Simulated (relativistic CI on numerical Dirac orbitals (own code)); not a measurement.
Calculated at this level of theory: Dirac-Coulomb-Breit CI, orbitals from a KLI potential per configuration, a model potential for QED, unscaled Slater integrals (own radial code, finite nucleus).

The strongest absorption lines from the ground level of an ion, among the configurations computed and to levels below about 2210 eV (vacuum wavelength in nm, gf): 0.93017 (0.00082), 0.94027 (0.0041), 1.3086 (0.8), 1.3109 (1.4), 1.3376 (0.015), 1.3574 (0.58), 1.4077 (0.19), 1.4222 (0.0019).

Problem. Which ion is it?
A. Cf75+
B. Pa68+
C. Db84+
D. Db82+

Solution. D. Db82+ has 23 electrons and the ground level 3s2 3p6 3d5 2D_5/2; the strongest line goes to 3s2 3p5 3d6 2D°_5/2. The pattern of lines fixes the number of electrons, and along that sequence the line energies rise steadily with the charge (about as its square where n changes within one kind of shell, about linearly where n is kept but much faster in heavy ions where fine structure, which grows about as Z⁴, sets the gap, and irregularly where shells cross), which fixes Z. Configurations outside the model, such as inner-shell arrays, can give stronger lines. At this charge energies of transitions that change n are usually good to better than 1 %, and those within a shell (Δn = 0) to a few per cent.

LS names give the leading component of a level, which can be under half, so a name can repeat, a term be missing and a line seem to break the LS rules.

Timing: the run behind this took 1.3 s of wall time on one thread (processor not recorded).
